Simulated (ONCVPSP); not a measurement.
**Building the ONCV potential for Lr (LDA (Perdew-Wang 92), scalar-relativistic).**

- Element: Lr
- Generator: ONCVPSP 4.0.1
- Type: optimised norm-conserving Vanderbilt (ONCV)
- Functional: LDA (Perdew-Wang 92)
- Relativity: scalar-relativistic
- Frozen core: [Rn]
- Valence charge: 17
- Reference configuration: 5f13 6d1 7s2 7p1
- Partial waves: 7s: rc 2.90 bohr, ncon 4, nbas 7, qcut 1.8 1/bohr, 2 projectors, debl 1.8 Ha; 7p: rc 3.10 bohr, ncon 4, nbas 7, qcut 2.5 1/bohr, 2 projectors, debl 2.6 Ha; 6d: rc 3.70 bohr, ncon 4, nbas 8, qcut 3.9 1/bohr, 2 projectors, debl 1.8 Ha; 5f: rc 0.95 bohr, ncon 3, nbas 6, qcut 10.6 1/bohr, 3 projectors, debl 1.6 Ha
- Local potential: polynomial inside 0.80 bohr (lpopt 5, dvloc0 0 Ha)
- Core correction: polynomial model core, fcfact 0.3

All-electron outer shells of the reference configuration (LDA (PZ), scalar-relativistic, ld1.x):

| shell | level (eV) | outermost node (bohr) | outermost maximum (bohr) |
| --- | --- | --- | --- |
| 6s | -78.36 | 0.62 | 1.07 |
| 6p | -35.81 | 0.72 | 1.30 |
| 5f | -19.67 | 0.35 | 0.76 |
| 7s | -7.46 | 1.38 | 2.69 |
| 6d | -4.40 | 0.85 | 1.92 |
| 7p | -2.14 | 1.79 | 4.02 |

(1) What does a ghost test show?

Results:

(1) Ghosts flagged at negative energy: s at -782.2 eV, s at -170.6 eV, p at -525.3 eV, p at -33.5 eV, d at -163.8 eV; GHOST(+) flagged for s at 86.5 eV, f at 422.3 eV. A true bound ghost makes a file unfit for plane-wave use.

Its largest configuration-test error is -688 meV (5f14 6d0 7s2 7p0). 1 of 4 tests not solved or not reliable.

The ONCVPSP run behind this needed 5.6 s on one thread (processor not recorded).
